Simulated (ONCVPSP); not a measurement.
# Which change was made? (Es, ONCV)

einsteinium, optimised norm-conserving Vanderbilt (ONCV), made with ONCVPSP 4.0.1 (PBE, scalar-relativistic). Core [Xe] 4f14 5d10, reference 5f11 6s2 6p6 7s2. Waves: 6s+7s: rc 2.50 bohr, ncon 3, nbas 8, qcut 4.7 1/bohr, 2 projectors; 6p: rc 2.55 bohr, ncon 4, nbas 7, qcut 4.9 1/bohr, 2 projectors, debl 4 Ha; d scattering state at 0.03 Ha: rc 2.35 bohr, ncon 5, nbas 9, qcut 3.5 1/bohr, 2 projectors, debl 3.2 Ha; 5f: rc 1.45 bohr, ncon 4, nbas 9, qcut 12.8 1/bohr, 2 projectors, debl 0.9 Ha. Local part: polynomial inside 1.35 bohr (lpopt 4, dvloc0 3 Ha). Core correction: Teter function, fcfact 5, rcfact 1.65.

In the d channel the program set the typed energies aside and used 0.050, 3.250 Ha.

Cutoffs, loose and tight: the cutoffs (Ha) at which the residual kinetic energy of the hardest occupied pseudo-wave falls to 1 and 0.1 mHa per electron. They do not see the model core or the augmentation charge, which bear on the density cutoff. Test errors are all-electron minus pseudo excitation energies from the reference, over the configurations 5f11 6s2 6p6 7s1; 5f11 6s2 6p6 7s0; 5f10 6s2 6p6 7s0; 5f11 6s2 6p6 7s1.5; variants that change the core or the reference have their own tests.

The base gives: outcome: generated, projector energies reset by the program; cutoff, loose: 60 Ha; cutoff, tight: 68 Ha; bound ghosts: none; GHOST(+) flags above zero: none; largest test error (meV): +31.

Problem. After one change the result is: outcome: generated, projector energies reset by the program; cutoff, loose: 75 Ha; cutoff, tight: 135 Ha; bound ghosts: s; GHOST(+) flags above zero: p, d; largest test error (meV): +26. Which change was it?
A. f: rc 1.04; local potential polynomial inside 1.04 bohr (lpopt 4, dvloc0 3 Ha)
B. f: rc 1.2; local potential polynomial inside 1.20 bohr (lpopt 4, dvloc0 3 Ha)
C. f: rc 1.94
D. f: rc 1.68

Solution. A. The others give: f: rc 1.94 → outcome: failed: ERROR pspot: first pseudo wave function has node, program will stop | f: rc 1.68 → outcome: generated, projector energies reset by the program; cutoff, loose: 54 Ha; cutoff, tight: 61 Ha; bound ghosts: none; GHOST(+) flags above zero: none; largest test error (meV): +44 | f: rc 1.2; local potential polynomial inside 1.20 bohr (lpopt 4, dvloc0 3 Ha) → outcome: generated, projector energies reset by the program; cutoff, loose: 68 Ha; cutoff, tight: 76 Ha; bound ghosts: none; GHOST(+) flags above zero: s; largest test error (meV): +24.

Timing: 5 timed runs behind this (1 unconverged or failed) lasted 2.1 to 8.5 s of wall time each (median 8.2 s), on one thread (processor not recorded).
